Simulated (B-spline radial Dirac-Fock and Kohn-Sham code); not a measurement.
**Electron momentum distribution of Es: Compton profiles**

System: the Es atom in the configuration [Rn] 5f12 7s1 (not the ground configuration).

The run's input, task.json:

```json
{"items": [{
  "Z": 99,
  "q": 0,
  "cfg": [[1, 0, 2], [2, 0, 2], [2, 1, 6], [3, 0, 2], [3, 1, 6], [3, 2, 10], [4, 0, 2], [4, 1, 6], [4, 2, 10], [4, 3, 14], [5, 0, 2], [5, 1, 6], [5, 2, 10], [5, 3, 12], [6, 0, 2], [6, 1, 6], [7, 0, 1]],
  "A": 252,
  "rrms": 5.8505,
  "do": ["scatter"],
  "s": [0.0, 0.06, 0.07, 0.09, 0.11, 0.14, 0.17, 0.21, 0.26, 0.33, 0.4, 0.5, 0.62, 0.76, 0.94, 1.16, 1.44, 1.78, 2.2, 2.72, 3.36, 4.16, 5.14],
  "pz": [0, 0.1, 0.2, 0.3, 0.4, 0.5, 0.6, 0.8, 1.0, 1.2, 1.4, 1.6, 1.8, 2.0, 2.5, 3.0, 4.0, 5.0, 7.0, 10.0, 15.0, 20.0, 30.0, 40.0, 60.0, 100.0],
  "hv_scatter": [1000, 5000, 20000, 30000, 50000, 200000, 500000, 1000000]
}]}
```

Command: `python xray_run.py task.json out`

These are calculated numbers from an atomic code on a B-spline grid; the model is the impulse approximation on Dirac-Fock orbitals of the configuration average with a finite nucleus. pz is in atomic units of momentum; subshell profiles are per electron, for a selection of subshells; open shells are spread over both j values by their weights.

```
 pz   J total   J 3p3/2   J 4p1/2   J 7s1/2
  0     12.52    0.0346    0.0636      2.20
0.1     12.13    0.0346    0.0636      1.83
0.2     11.32    0.0346    0.0636      1.06
0.3     10.63    0.0346    0.0636     0.456
0.4     10.19    0.0346    0.0636     0.160
0.5     9.910    0.0346    0.0636    0.0640
0.6     9.651    0.0346    0.0636    0.0454
0.8     9.052    0.0346    0.0636    0.0426
  1     8.377    0.0346    0.0636    0.0309
1.2     7.731    0.0346    0.0635    0.0180
1.4     7.174    0.0346    0.0634   0.00945
1.6     6.714    0.0346    0.0633   0.00486
1.8     6.331    0.0345    0.0631   0.00281
  2     5.999    0.0345    0.0629   0.00209
2.5     5.258    0.0345    0.0619   0.00190
  3     4.547    0.0344    0.0602   0.00159
  4     3.326    0.0340    0.0549  0.000571
  5     2.556    0.0333    0.0469  0.000228
  7     1.839    0.0308    0.0278  0.000177
 10     1.199    0.0240   0.00899  3.65e-05
 15    0.6056    0.0111   0.00460  2.14e-05
 20    0.3493   0.00387   0.00338  5.43e-06
 30    0.1431   0.00152  0.000533  2.39e-06
 40   0.07000   0.00134  0.000259  1.04e-06
 60   0.02337  0.000464  0.000177    < 1e-6
100  0.005791  4.05e-05  3.20e-05    < 1e-6
```

J(0) = 12.52. The 7s1/2 subshell gives the largest part, 18 %.

Mean momentum ⟨p⟩ by subshell (a.u.): 1s1/2 129, 2s1/2 45.8, 2p1/2 59.0, 2p3/2 45.1, 3s1/2 22.4, 3p1/2 26.6, 3p3/2 22.4, 3d3/2 26.9, 3d5/2 25.7, 4s1/2 12.0, 4p1/2 13.6, 4p3/2 11.9, 4d3/2 13.4, 4d5/2 12.9, 4f5/2 14.3, 4f7/2 14.0, 5s1/2 6.18, 5p1/2 6.67, 5p3/2 5.85, 5d3/2 5.99, 5d5/2 5.75, 5f5/2 4.51, 5f7/2 4.30, 6s1/2 2.51, 6p1/2 2.53, 6p3/2 1.99, 7s1/2 0.446.
